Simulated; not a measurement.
Consider the germylene loss: `C=C(N)[O][GeH3]` → `C=C(N)O` + `[GeH2]`.

Isolated molecules relaxed with PBE0-D4/def2-TZVP; ΔE leaves out vibrations. CBS: MP2 limit from def2 TZ/QZ plus the TZ coupled-cluster correction, frozen cores. DFT in def2-TZVPP. For Ge outer-core shells are correlated without core-valence functions, which leaves a few kJ/mol of doubt a bond. Scalar relativity is left out up to krypton. Each species was taken in one conformer, which may not be the lowest.

| level | ΔE (kJ/mol) | difference from CCSD(T)/CBS |
| --- | --- | --- |
| PBE-D4 | 182.1 | -9.9 |
| r2SCAN-D4 | 201.3 | 9.3 |
| B2PLYP | 183.8 | -8.2 |
| HF/def2-TZVPP | 169.4 | -22.6 |
| MP2/def2-TZVPP | 215.9 | 23.9 |
| SCS-MP2/def2-TZVPP | 204.7 | 12.7 |
| CCSD/def2-TZVPP | 193.9 | 1.9 |
| CCSD(T)/def2-TZVPP | 199.9 | 7.9 |
| HF/CBS(def2) | 168.9 | -23.1 |
| MP2/CBS(def2) | 208.0 | 16.0 |
| CCSD(T)/CBS | 192.0 | 0 |

Largest T1 diagnostic among the species: 0.012.

From PBE to PBE0 (25 % exact exchange), in def2-TZVPP and without D4, ΔE moves by +9.4 kJ/mol. The D4 term adds +15.2 kJ/mol with B3LYP and +8.3 kJ/mol with PBE0; it sums over pairs of atoms, weighted by their polarisabilities, and B3LYP, whose exchange is more repulsive, gets the larger term.

B3LYP here is the variant with VWN-RPA as its local correlation; programs differ in this.

CCSD(T)/CBS has its own doubt, a few kJ/mol and more with outer-core shells, so smaller differences from it don't rank the levels.

Wall times of runs on species here (3 to 12 atoms): PBE-D4/def2-TZVPP single point (3 runs), 0.6 to 4 s each; r2SCAN-D4/def2-TZVPP single point (3 runs), 1.2 to 7.5 s each; PBE0-D4/def2-TZVP relaxation (3 runs), 2.7 to 48 s each; CCSD(T)/def2-TZVPP single point (3 runs), 1.2 s to 7.1 min each. They ran on 2 to 4 threads of Arm Neoverse N1 or Arm Neoverse V1 (where recorded). Some hosts were shared, so the times are rough. The program was a development build.
